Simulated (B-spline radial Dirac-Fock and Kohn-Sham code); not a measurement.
**The L3-M23M23 Auger spectrum of Th⁴³⁺**

System: thorium as Th⁴³⁺, [Kr] 4d10 4f1.

Input file task.json (cfg lists n, l and occupation; rrms is the nuclear radius in fm):

```json
{"items": [{
  "Z": 90,
  "q": 43,
  "cfg": [[1, 0, 2], [2, 0, 2], [2, 1, 6], [3, 0, 2], [3, 1, 6], [3, 2, 10], [4, 0, 2], [4, 1, 6], [4, 2, 10], [4, 3, 1]],
  "A": 232,
  "rrms": 5.7848,
  "do": ["binding", "quiet", "double"]
}]}
```

Launch: `python xray_run.py task.json out`

Model: Dirac-Fock ΔSCF + Breit + QED. Program: a radial atomic solver. The two-hole levels come from diagonalising the Coulomb interaction among the jj configurations; intensities are independent-particle Coulomb rates. Kinetic energies are from the vacuum level. The model has no electron correlation. Open outer shells are spectators and are not coupled to the holes.

```tsv
kinetic energy (eV)	J	leading jj holes (weight)	leading LS term (weight)	intensity (%)
4618.1	0	M2M2 (1.00)	³P0 (0.65)	0.0
5427.3	2	M2M3 (1.00)	¹D2 (0.68)	32.5
5439.5	1	M2M3 (1.00)	³P1 (1.00)	14.3
6212.3	0	M3M3 (1.00)	¹S0 (0.65)	12.6
6236.5	2	M3M3 (1.00)	³P2 (0.68)	40.6
```

The strongest line, by its leading LS label ³P2, lies at 6236.5 eV. The mean weight of the leading component is 1.00 in jj and 0.73 in LS coupling, so jj labels describe these levels better.

Values without a named source are computed, but for edge energies of neutral atoms, which are taken from tables.
